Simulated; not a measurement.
Strength of the N–C bond: C6H15NSi → C4H9 + C2H6NSi

Gas-phase species: C6H15NSi `C=CN([SiH3])C(C)(C)C`, singlet; C4H9 (tert-butyl radical) `C[C](C)C`, doublet; C2H6NSi `C=C[N][SiH3]`, doublet. The bond broken is the one whose loss leaves C4H9 `C[C](C)C`, relaxed to its own shape; its unpaired electron may spread away from that site.

Shapes, held fixed at every level: PBE0-D4/def2-TZVP. Flexible molecules stand in one conformer, not always the lowest. Programs: an electronic-structure code. Electronic energies: no zero-point or thermal term.

| level | kind | ΔE (kJ/mol) |
| --- | --- | --- |
| HF/def2-SVP | Hartree–Fock | +139.0 |
| HF/def2-TZVPP | Hartree–Fock | +123.9 |
| r2SCAN-D4/def2-TZVPP | meta-GGA | +254.2 |
| B3LYP-D4/def2-TZVPP | global hybrid | +267.2 |
| PBE0-D4/def2-TZVPP | global hybrid | +281.4 |
| wB97M-V/def2-TZVPP | range-separated hybrid | +301.5 |
| B2PLYP/def2-TZVPP | double hybrid | +268.2 |

B2PLYP/def2-TZVPP gives ΔE = +268.2 kJ/mol; the levels span +123.9 to +301.5. The median of the levels is +267.2. Hartree–Fock misses the correlation of the pair that is broken and comes out low. No measured value is set beside it here. Spin contamination: C2H6NSi (⟨S²⟩ up to 0.94). Open shells run unrestricted.

Run times: 23 timed runs behind this (inputs of 10 to 23 atoms) needed 2.7 s to 11 min of wall time each (median 7.5 s), on 4 threads of AMD EPYC 7R13 or Intel Xeon Platinum 8488C, plus one NVIDIA H100 GPU for 7 of the runs. The hosts and some GPUs were shared, and the program was a development build.
